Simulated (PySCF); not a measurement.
CH5BOS. Atoms are numbered in the order given.

```xyz
9

B     -0.5684     1.0826     0.0000
H     -1.5929     1.7235     0.0000
O      0.6600     1.6625     0.0000
H      0.6232     2.6265     0.0000
S     -0.7294    -0.7086     0.0000
C      1.0186    -1.2619     0.0000
H      1.5397    -0.8974    -0.8951
H      1.0115    -2.3597     0.0000
H      1.5397    -0.8974     0.8951
```

The structure is a stationary point at B3LYP-D3(BJ)/def2-SVP. The values are those of a single conformer.

These are r2SCAN/def2-TZVP (PySCF) values and carry that method's errors.

ESP charges are fitted to the potential on shells at 1.4 to 2.0 van der Waals radii. Atomic charges (e):

| atom | Löwdin | IAO | ESP fit | Mulliken | meta-Löwdin |
|---|---|---|---|---|---|
| B1 | -0.94 | 0.10 | 0.30 | 0.15 | 0.08 |
| H2 | 0.04 | -0.01 | [?] | -0.02 | 0.00 |
| O3 | 0.17 | -0.53 | [?] | -0.42 | -0.50 |
| H4 | 0.21 | 0.38 | [?] | 0.33 | 0.36 |
| S5 | 0.64 | 0.08 | -0.18 | -0.15 | 0.06 |
| C6 | -0.47 | -0.51 | -0.40 | -0.28 | -0.40 |
| H7 | 0.11 | 0.16 | 0.17 | 0.13 | 0.13 |
| H8 | 0.11 | 0.17 | 0.18 | 0.13 | 0.14 |
| H9 | 0.11 | 0.16 | 0.17 | 0.13 | 0.13 |

### Question
Fill in the missing entries. (Estimate from the structure and the level; the computed values follow.)

### Answer

- H2, ESP fit: -0.09
- O3, ESP fit: -0.55
- H4, ESP fit: 0.41

### Question
Give the Mayer and Wiberg (Löwdin basis) orders of the bonds. (The exact figures need the calculation; the answer reports its results.)

### Answer

```
bond   Mayer  Wiberg
-----  -----  ------
B1–H2   0.98    0.92
B1–O3   1.29    2.06
O3–H4   0.88    0.94
B1–S5   1.36    1.91
S5–C6   0.97    1.36
C6–H7   0.96    0.94
C6–H8   0.96    0.94
C6–H9   0.96    0.94
```
